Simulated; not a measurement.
Input (CCSD(T)/6-31G):

Input:
```yaml
crystal:
  periodic: [false, false, false]
  atoms:
    - {symbol: O, position_ang: [-1.43584932, 0.23764025, 0.24271083]}
    - {symbol: Si, position_ang: [-0.01479057, -0.17249850, -0.24749786]}
    - {symbol: O, position_ang: [1.46173281, 0.06423212, 0.19041042]}
basis:
  gaussian:
    orbitals: 6-31G
total_charge: -1
magnetization: {spin_polarized: true, initial_magnetization: 1}
correlation: {method: ccsd_t, electrons: outside_noble_gas}
```

Output:

```
WARN dft: RAYON_NUM_THREADS=1 ignored (pool sized by the plan → 1); use --threads N
Functional definition: HF
integrals: 0.01 GiB planned
292 factors; integrals over basis functions are off by at most 1.1e-4 eV
mean field: 0.07 GiB planned
mean field evaluation 1: about -11931.3392 eV, gradient 1.7e1 eV
mean field evaluation 2: about -11931.5116 eV, gradient 1.7e1 eV
mean field evaluation 4: about -11933.1219 eV, gradient 1.5e0 eV
mean field evaluation 8: about -11933.1628 eV, gradient 1.1e-1 eV
mean field evaluation 16: about -11933.1633 eV, gradient 1.3e-6 eV
mean field evaluation 32: about -11931.4137 eV, gradient 5.4e-1 eV
mean field evaluation 64: about -11931.4104 eV, gradient 4.0e-1 eV
mean field -11933.16334019 eV, -438.5356641634 hartree, gradient 3.0e-6 eV, S^2 0.765975; 2 other end points of the search recorded, 0 dependent functions left out
determinant -11933.16334019 eV, -438.5356641634 hartree, with singles and doubles -11941.73005413 eV, -438.8504850940 hartree
determinant -11931.41896363 eV, -438.4715595070 hartree, with singles and doubles -11939.17763212 eV, -438.7566853150 hartree
determinant -11930.92265353 eV, -438.4533204474 hartree, with singles and doubles -11939.10074310 eV, -438.7538596959 hartree
7 core orbitals not correlated
reference -11933.16334019 eV, -438.5356641634 hartree; 9, 8 occupied and 15, 16 virtual orbitals, 292 factors
second order -8.84186078 eV of doubles, -0.00000000 eV of singles
coupled cluster: 0.06 GiB planned
cycle   1  -8.56673959 eV  change   -2.6e-5 eV  update   1.4e-3
cycle   2  -8.56675841 eV  change   -1.9e-5 eV  update   9.3e-4
cycle   3  -8.56642583 eV  change    3.3e-4 eV  update   5.5e-4
cycle   4  -8.56672845 eV  change   -3.0e-4 eV  update   1.3e-4
cycle   5  -8.56693179 eV  change   -2.0e-4 eV  update   6.0e-5
cycle   6  -8.56691907 eV  change    1.3e-5 eV  update   2.4e-5
cycle   7  -8.56692678 eV  change   -7.7e-6 eV  update   1.2e-5
perturbative correction -0.35103165 eV, -0.0129001754 hartree
Total energy: -11942.08129863 eV, -438.8633930911 hartree
```
